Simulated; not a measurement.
Charge is removed step by step from the 7s down level of Sg, starting from [Rn] 5f14 6d4 7s(up 1, down 1). Calculated with a radial shooting solver on a logarithmic mesh with Libxc functionals: scalar-relativistic Kohn-Sham, PBE, spin-polarised, spherical densities, finite nucleus; open shells are filled with parallel spins first (spin-orbit coupling, left out, can overturn this in heavy ions); Fermi nuclear charge, rms radius 5.97 fm (estimated from 0.836 A^(1/3) + 0.57 fm).

\begin{tabular}{lrrr}
removed (e) & E - E(0) (eV) & eigenvalue (eV) & E minus straight line (eV) \\ \hline
0 & 0.000 & -5.665 & 0.000 \\
0.1 & 0.595 & -6.238 & -0.268 \\
0.2 & 1.247 & -6.819 & -0.479 \\
0.3 & 1.958 & -7.408 & -0.632 \\
0.4 & 2.728 & -8.005 & -0.725 \\
0.5 & 3.558 & -8.612 & -0.757 \\
0.6 & 4.450 & -9.229 & -0.729 \\
0.7 & 5.403 & -9.856 & -0.639 \\
0.8 & 6.420 & -10.488 & -0.485 \\
0.9 & 7.499 & -11.096 & -0.269 \\
1 & 8.631 & -11.460 & 0.000 \\
\end{tabular}

Removing the whole electron costs 8.631 eV by Delta-SCF, against 5.665 eV from minus the eigenvalue at the starting occupation. Slater's transition state (half an electron removed) gives 8.612 eV. Integrating minus the eigenvalue over the occupation (Janak's theorem) gives 8.635 eV. In this scalar-relativistic scheme the density is built from large components alone, so the theorem holds only approximately. The mean slope of the eigenvalue, de/dn, is 5.80 eV per electron.

Run times: 11 timed runs behind this took 0.39 to 0.41 s of wall time each (median 0.4 s), on one thread (processor not recorded).
